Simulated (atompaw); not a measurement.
## Building the PAW (atompaw) potential for terbium (Tb) (PBEsol, scalar-relativistic).

atompaw 4.2.0.5 input, output lines left out:

```
Tb 65
GGA-PBESOL scalarrelativistic loggrid 2001 logderivrange -7 5 301
6 6 5 4 0 0
6 0 0
6 1 0
5 2 1
4 3 8
0 0 0
c
c
c
c
v
v
c
c
c
v
v
c
c
v
c
2
3.00 2.85 2.30 2.10
n
n
y
1.65
n
custom polynom gramschmidtortho sinc
3 0.5 troulliermartins
1.55
3.00
2.10
3.00
3.00
3.00
```

All-electron outer shells of the reference configuration (PBEsol, scalar-relativistic, ld1.x):

| shell | level (eV) | outermost node (bohr) | outermost maximum (bohr) |
| --- | --- | --- | --- |
| 5s | -65.23 | 0.64 | 1.18 |
| 5p | -41.77 | 0.69 | 1.33 |
| 4f | -22.91 | – | 0.55 |
| 5d | -15.14 | 0.77 | 1.85 |
| 6s | -15.07 | 1.55 | 3.01 |
| 6p | -10.64 | 1.84 | 3.72 |

What the tests gave:

```
Cutoffs needed                                           : 25 Ry and 35 Ry (the cutoffs (Ry, on a coarse ladder) from which the occupation-weighted sum of valence levels, in a spherical-Bessel basis at the reference potential, stays within 10 and 1 mRy of its value at 400 Ry)
Ghost test                                               : no extra level below or beside the all-electron valence levels (s, p, d, f tested) (spherical-Bessel basis up to 400 Ry, 20 bohr box)
Lowest eigenvalue of the overlap operator                : 0.37 (s channel)
Overlap eigenvalues printed by atompaw (projector basis) : 0.328, 0.63, 1.41, 115, 1.79e+03, 3.93e+03
Share of each valence orbital outside the PAW sphere     : 5s 0 %, 6s 60 %, 5p 1 %, 6p 82 %, 5d 21 %
```

Generation and tests took about 17 s on one core of a shared server CPU.
